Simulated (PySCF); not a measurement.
## Two-component Hartree-Fock for At⁺ (astatine, charge +1)

Start: [Xe] 4f14 5d10 6s2 6p4; 6p1/2 filled at m_j = -1/2, +1/2; 6p3/2 filled at m_j = +1/2, +3/2. Calculated with PySCF 2.14 in x2c-TZVPall-2c with one added diffuse shell each of s, p, d, f type (12s12p10d4f, 126 functions): generalised Hartree-Fock with the X2C-1e Hamiltonian and a Gaussian nucleus; one run each with spin-orbit coupling (SO) switched off, then screened by Boettger's factors.

```csv
spinor shell,electrons,"ε, spin-free (eV)","ε, screened SO (eV)",weight of nominal j (screened SO),"rms radius, screened SO (bohr)"
1s1/2,2,-96298.1,-96249.3,1.000,0.0172
2s1/2,2,-17630.9,-17615.1,1.000,0.0694
2p1/2,2,-15023.7,-16914.7,1.000,0.0585
2p3/2,4,-15023.7,-14310.5,1.000,0.0672
3s1/2,2,-4385.3,-4379.7,1.000,0.177
3p1/2,2,-3635.1,-4063.7,1.000,0.169
3p3/2,4,-3635.1,-3468.9,1.000,0.186
3d3/2,4,-2888.2,-2960.3,1.000,0.163
3d5/2,6,-2888.2,-2835.5,1.000,0.167
4s1/2,2,-1081.3,-1079.2,1.000,0.386
4p1/2,2,-831.59,-939.47,1.000,0.388
4p3/2,4,-831.59,-788.82,1.000,0.423
4d3/2,4,-546.09,-562.18,1.000,0.429
4d5/2,6,-546.09,-533.30,1.000,0.440
4f5/2,6,-232.80,-235.22,1.000,0.452
4f7/2,8,-232.80,-228.70,1.000,0.455
5s1/2,2,-221.90,-220.99,1.000,0.843
5p1/2,2,-147.26,-168.74,1.000,0.897
5p3/2,4,-147.26,-138.05,1.000,0.980
5d3/2,4,-58.760,-60.769,0.999,1.18
5d5/2,6,-58.760,-56.341,1.000,1.21
6s1/2,2,-33.628,-33.349,0.999,2.09
6p1/2,2,-18.742,-20.849,0.947,2.46
6p3/2,2,-18.742,-17.500,0.958,2.73
```

```csv
quantity,spin-free,screened SO
E (hartree),-22849.02796,-22897.58310
M_J,2,2
⟨J²⟩,6.014,6.028
⟨L²⟩,2.010,3.072
⟨S²⟩,2.004,1.845
```

Each row is a mean over spinors that exchange with the open shell spreads, by up to 3.430 eV (6s1/2).

Breit and QED terms are absent; they matter most for the inner s and p1/2 levels.

Densities and radii are taken from the X2C orbitals without a picture-change correction, which distorts them close to the nucleus.

Without spin-orbit coupling the j labels of p, d and f shells carry no meaning; the spin-free column gives the mean over the occupied spinors of each nl shell.

Run times: of two timed runs behind this, the shorter took 9.7 s of wall time and the longer 20 s, on one thread of Arm Neoverse V2. The hosts were shared, so the times are rough. Work shared with other runs, such as the integrals, isn't counted.
